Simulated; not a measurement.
All-electron atom: Xe III in [Kr] 4d10 5s2 5p4. Calculated with a radial shooting solver on a logarithmic mesh with Libxc functionals: scalar-relativistic Kohn-Sham, PBEsol, spin-unpolarised, spherical densities, finite nucleus; Fermi nuclear charge, rms radius 4.7859 fm.

Radial electron density D(r) = 4 pi r^2 rho(r):

```
   r/bohr * D(r) (the largest magnitude, 89.6, reaches the edge; | marks zero)
 0.001418 | *
 0.001876 |   *
 0.002482 |     *
  0.00331 |        *
  0.00438 |            *
 0.005795 |                  *
 0.007729 |                          *
  0.01023 |                                 *
  0.01353 |                                       *
   0.0179 |                                          *
  0.02388 |                                         *
   0.0316 |                                     *
  0.04181 |                                      *
  0.05531 |                                             *
  0.07378 |                                                      *
  0.09761 |                                                     *
   0.1292 |                                          *
   0.1709 |                                        *
   0.2279 |                                              *
   0.3016 |                                      *
    0.399 |                    *
   0.5322 |               *
   0.7042 |                 *
   0.9317 |           *
    1.233 |     *
    1.644 |  *
    2.176 | *
    2.879 |*
    3.809 *
     5.08 *
    6.721 *
```

D(r) has 4 maxima, at r = 0.0186, 0.0825, 0.235, 0.671 bohr, and minima at 0.0362, 0.155, 0.491 bohr, inside which lie 1.98, 11.16, 28.92 electrons.

The calculation behind this took 0.14 s of wall time on one thread (processor not recorded).
